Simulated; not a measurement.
Reactions of C₂H₃NS (`NC1=CS1`).

Gas-phase electronic energies from the program, PBE0-D4/def2-TZVP geometries. CCSD(T)/CBS is the MP2 limit (def2-TZVPP, def2-QZVPP) plus CCSD(T) − MP2 in def2-TZVPP, frozen cores. This one scheme is used for every species, atoms too. Functionals use def2-TZVPP. B3LYP here is the variant with VWN-RPA as its local correlation; programs differ in this. Open shells (•) are unrestricted, without spin–orbit coupling. Spin–orbit coupling would lower the free atoms: a little for C, S. One conformer a species, not always the lowest.

| reaction | B3LYP-D4 (eV) | ωB97M-V (eV) | CCSD(T)/CBS(def2) (eV) |
| --- | --- | --- | --- |
| `NC1=CS1` → `SC1=NC1` | -0.41 | -0.42 | -0.42 |
| `NC1=CS1` → `CN=C=S` | -2.27 | -2.05 | -2.06 |
| `NC1=CS1` → `SC1C=N1` | -0.13 | -0.20 | -0.21 |
| `NC1=CS1` + H₂O → `OC1=CS1` + NH₃ | 0.39 | 0.37 | 0.42 |
| `NC1=CS1` → 2 C• + 3 H• + N• + S• | 27.12 | 27.26 | 26.93 |
| `NC1=CS1` + silanol → `[SiH3]OC1=CS1` + NH₃ | 0.29 | 0.32 | 0.30 |
| `NC1=CS1` → `N=CC=S` | -1.21 | -1.11 | -1.22 |
| `NC1=CS1` → `N=C1CS1` | -1.12 | -1.09 | -1.09 |
| `NC1=CS1` → `C1=NCS1` | -1.09 | -1.14 | -1.19 |

Largest T1 diagnostic: 0.016, for `CN=C=S`.

Wall times of runs on species here (3 to 9 atoms): PBE0-D4/def2-TZVPP single point (12 runs), 0.2 to 2.7 s each on 2 to 4 threads; PBE0-D4/def2-TZVP vibrational analysis (11 runs), 0.8 to 80 s each on 2 threads. They ran on various AMD EPYC and Arm Neoverse processors (where recorded). Some hosts were shared, so the times are rough. The program was a development build.
